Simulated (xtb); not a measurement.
C₂H₆BO₂, charge +1, singlet, from a rough starting geometry (a state made from the parent by changing its charge); GFN2-xTB in xtb.

xtb was given this input:
```
$ xtb mol.xyz --gfn 2 --chrg 1 --opt vtight --json

# file mol.xyz
11

C      2.55266152     0.41853595     0.21060293
O      1.21836050    -0.04591373     0.16814265
B      0.08039346    -0.03225563     0.05093981
O     -1.20060023    -0.34979890    -0.09341060
C     -2.52212989    -0.29579725    -0.28678350
H      2.61713077     1.40592181     0.38865617
H      3.01709433    -0.14114913     1.06924610
H      3.08937321     0.12914301    -0.65967069
H     -3.03950642    -0.77157471     0.61340770
H     -2.92938947     0.66575778    -0.50421925
H     -2.80964370    -0.99697034    -1.10987796
```

Output, abridged:

```
   ID    Z sym.   atoms
    1    6 C      1, 5
    2    8 O      2, 4
    3    5 B      3
    4    1 H      6-11

           -------------------------------------------------
          |                Calculation Setup                |
           -------------------------------------------------

           -------------------------------------------------
          |                 G F N 2 - x T B                 |
           -------------------------------------------------

          ...................................................
          :                      SETUP                      :
          :.................................................:
          :  # basis functions                  26          :
          :  # atomic orbitals                  26          :
          :  # shells                           16          :
          :  # electrons                        28          :
          :  max. iterations                   250          :
          :  Hamiltonian                  GFN2-xTB          :
          :  restarted?                      false          :
          :  GBSA solvation                  false          :
          :  PC potential                    false          :
          :  electronic temp.          300.0000000     K    :
          :  accuracy                    1.0000000          :
          :  -> integral cutoff          0.2500000E+02      :
          :  -> integral neglect         0.1000000E-07      :
          :  -> SCF convergence          0.1000000E-05 Eh   :
          :  -> wf. convergence          0.1000000E-03 e    :
          :  Broyden damping             0.4000000          :
          :  net charge                          1          :
          :  unpaired electrons                  0          :
          ...................................................

 iter      E             dE          RMSdq      gap      omega  full diag
   1    -16.4450262 -0.164450E+02  0.768E+00    8.24       0.0  T
   2    -16.5198755 -0.748492E-01  0.487E+00    6.23       1.0  T
   3    -16.5181601  0.171541E-02  0.149E+00    7.19       1.0  T
   4    -16.5275000 -0.933996E-02  0.464E-01    6.48       1.0  T
   5    -16.5283938 -0.893826E-03  0.317E-01    6.75       1.0  T
   6    -16.5289262 -0.532407E-03  0.754E-02    6.58       1.0  T
   7    -16.5289759 -0.496204E-04  0.203E-02    6.62       1.5  T
   8    -16.5289780 -0.215195E-05  0.137E-02    6.61       2.2  T
   9    -16.5289807 -0.271087E-05  0.160E-03    6.61      18.9  T
  10    -16.5289808 -0.206137E-07  0.677E-04    6.61      44.6  T
  11    -16.5289808 -0.612206E-08  0.207E-04    6.61     145.4  T

   *** convergence criteria satisfied after 11 iterations ***

         :::::::::::::::::::::::::::::::::::::::::::::::::::::
         ::                     SUMMARY                     ::
         :::::::::::::::::::::::::::::::::::::::::::::::::::::
         :: total energy             -16.300446344195 Eh    ::
         :: gradient norm              0.367608682944 Eh/a0 ::
         :: HOMO-LUMO gap              6.613585723168 eV    ::
         ::.................................................::
         :: SCC energy               -16.528991040651 Eh    ::
         :: -> isotropic ES            0.131663922002 Eh    ::
         :: -> anisotropic ES         -0.005387887856 Eh    ::
         :: -> anisotropic XC          0.003365446612 Eh    ::
         :: -> dispersion             -0.003436920662 Eh    ::
         :: repulsion energy           0.228544696456 Eh    ::
         :: add. restraining           0.000000000000 Eh    ::
         :: total charge               1.000000000000 e     ::
         :::::::::::::::::::::::::::::::::::::::::::::::::::::

      -----------------------------------------------------------
     |                   =====================                   |
     |                        A N C O P T                        |
     |                   =====================                   |
     |               Approximate Normal Coordinate               |
     |                Rational Function Optimizer                |
      -----------------------------------------------------------
      -----------------------------------------------------------
     |                   =====================                   |
     |                        A N C O P T                        |
     |                   =====================                   |
     |               Approximate Normal Coordinate               |
     |                Rational Function Optimizer                |
      -----------------------------------------------------------

          ...................................................
          :                      SETUP                      :
          :.................................................:
          :   optimization level         verytight          :
          :   max. optcycles                   220          :
          :   ANC micro-cycles                  20          :
          :   degrees of freedom                27          :
          :.................................................:
          :   RF solver                   davidson          :
          :   write xtbopt.log                true          :
          :   linear?                        false          :
          :   energy convergence         0.1000000E-06 Eh   :
          :   grad. convergence          0.2000000E-03 Eh/α :
          :   maxmium RF displ.          1.0000000          :
          :   Hlow (freq-cutoff)         0.1000000E-01      :
          :   Hmax (freq-cutoff)         5.0000000          :
          :   S6 in model hess.         20.0000000          :
          ...................................................

generating ANC from exact Hessian ...
Using Lindh-Hessian (1995)
 Shifting diagonal of input Hessian by    9.0410368178282970E-003
 Lowest  eigenvalues of input Hessian
[...]
 * total energy  :   -16.3366872 Eh     change       -0.4690248E-04 Eh
 * total energy  :   -16.3367240 Eh     change       -0.3680243E-04 Eh
 * total energy  :   -16.3367864 Eh     change       -0.6239624E-04 Eh
 * total energy  :   -16.3367914 Eh     change       -0.5044018E-05 Eh
 * total energy  :   -16.3368016 Eh     change       -0.1015569E-04 Eh
 * total energy  :   -16.3368047 Eh     change       -0.3124129E-05 Eh
 * total energy  :   -16.3368080 Eh     change       -0.3276527E-05 Eh
 * total energy  :   -16.3368126 Eh     change       -0.4666693E-05 Eh
 * total energy  :   -16.3368167 Eh     change       -0.4041510E-05 Eh
 * total energy  :   -16.3368188 Eh     change       -0.2151501E-05 Eh
 * total energy  :   -16.3368191 Eh     change       -0.2605774E-06 Eh
 * total energy  :   -16.3368192 Eh     change       -0.7665749E-07 Eh
   *** GEOMETRY OPTIMIZATION CONVERGED AFTER 23 ITERATIONS ***
         :: total energy             -16.336819167097 Eh    ::
[...]
         :: gradient norm              0.000057557790 Eh/a0 ::
         :: HOMO-LUMO gap              7.719355376593 eV    ::
         ::.................................................::
         :: SCC energy               -16.533622552667 Eh    ::
         :: -> isotropic ES            0.131279214238 Eh    ::
         :: -> anisotropic ES         -0.006652050780 Eh    ::
         :: -> anisotropic XC          0.004575340494 Eh    ::
         :: -> dispersion             -0.003415760374 Eh    ::
         :: repulsion energy           0.196803385570 Eh    ::
         :: add. restraining           0.000000000000 Eh    ::
         :: total charge               1.000000000000 e     ::
         :::::::::::::::::::::::::::::::::::::::::::::::::::::

           -------------------------------------------------
          |                Property Printout                |
           -------------------------------------------------

    * Orbital Energies and Occupations

         #    Occupation            Energy/Eh            Energy/eV
      -------------------------------------------------------------
         1        2.0000           -0.9398556             -25.5748
         2        2.0000           -0.9381246             -25.5277
         3        2.0000           -0.8816299             -23.9904
         4        2.0000           -0.8554267             -23.2773
         5        2.0000           -0.7977923             -21.7090
         6        2.0000           -0.7968093             -21.6823
         7        2.0000           -0.7585880             -20.6422
         8        2.0000           -0.7515599             -20.4510
         9        2.0000           -0.7467183             -20.3192
        10        2.0000           -0.7443705             -20.2554
        11        2.0000           -0.6610221             -17.9873
        12        2.0000           -0.6603851             -17.9700
        13        2.0000           -0.6321692             -17.2022
        14        2.0000           -0.6304685             -17.1559 (HOMO)
        15                         -0.3467874              -9.4366 (LUMO)
        16                         -0.3377756              -9.1913
        17                         -0.2828867              -7.6977
        18                         -0.1416531              -3.8546
        19                         -0.0332471              -0.9047
        20                         -0.0326894              -0.8895
        21                          0.0316292               0.8607
        22                          0.0327290               0.8906
        23                          0.0393885               1.0718
        24                          0.0395729               1.0768
        25                          0.1889558               5.1417
        26                          1.2346453              33.5964
      -------------------------------------------------------------
                  HL-Gap            0.2836811 Eh            7.7194 eV
             Fermi-level           -0.4886279 Eh          -13.2962 eV

     #   Z          covCN         q      C6AA      α(0)
     1   6 C        3.624    -0.003    21.075     6.616
     2   8 O        1.639    -0.122    16.177     5.429
     3   5 B        1.580     0.490    32.028    11.926
     4   8 O        1.639    -0.122    16.176     5.429
     5   6 C        3.624    -0.003    21.075     6.616
     6   1 H        0.924     0.125     1.574     1.962
     7   1 H        0.924     0.132     1.521     1.929
     8   1 H        0.924     0.123     1.590     1.972
     9   1 H        0.924     0.123     1.593     1.974
    10   1 H        0.924     0.126     1.569     1.959
    11   1 H        0.924     0.132     1.522     1.930

 Mol. C6AA /au·bohr⁶  :        906.779970
 Mol. C8AA /au·bohr⁸  :      21259.897179
 Mol. α(0) /au        :         47.740059

Wiberg/Mayer (AO) data.
largest (>0.10) Wiberg bond orders for each atom

 ---------------------------------------------------------------------------
     #   Z sym  total        # sym  WBO       # sym  WBO       # sym  WBO
 ---------------------------------------------------------------------------
     1   6 C    3.823 --     8 H    0.962     6 H    0.962     7 H    0.961
                             2 O    0.898
     2   8 O    2.720 --     3 B    1.641     1 C    0.898     4 O    0.153
     3   5 B    3.435 --     4 O    1.641     2 O    1.641
     4   8 O    2.720 --     3 B    1.641     5 C    0.898     2 O    0.153
     5   6 C    3.823 --     9 H    0.962    10 H    0.962    11 H    0.961
                             4 O    0.898
     6   1 H    0.984 --     1 C    0.962
     7   1 H    0.982 --     1 C    0.961
     8   1 H    0.984 --     1 C    0.962
     9   1 H    0.984 --     5 C    0.962
    10   1 H    0.984 --     5 C    0.962
    11   1 H    0.982 --     5 C    0.961
 ---------------------------------------------------------------------------

Topologies differ in total number of bonds
Writing topology from bond orders to xtbtopo.mol

molecular dipole:
                 x           y           z       tot (Debye)
 q only:        0.009       0.023      -0.025
   full:        0.007       0.033      -0.025       0.107
molecular quadrupole (traceless):
                xx          xy          yy          xz          yz          zz
 q only:       20.160       4.342      -9.910       3.131       0.444     -10.250
  q+dip:       16.418       3.522      -8.077       2.816       0.400      -8.341
   full:       16.366       3.528      -8.012       2.385       0.340      -8.354

optimized geometry written to: xtbopt.xyz

           -------------------------------------------------
          | TOTAL ENERGY              -16.336819167097 Eh   |
          | GRADIENT NORM               0.000057557790 Eh/α |
          | HOMO-LUMO GAP               7.719355376593 eV   |
           -------------------------------------------------
```
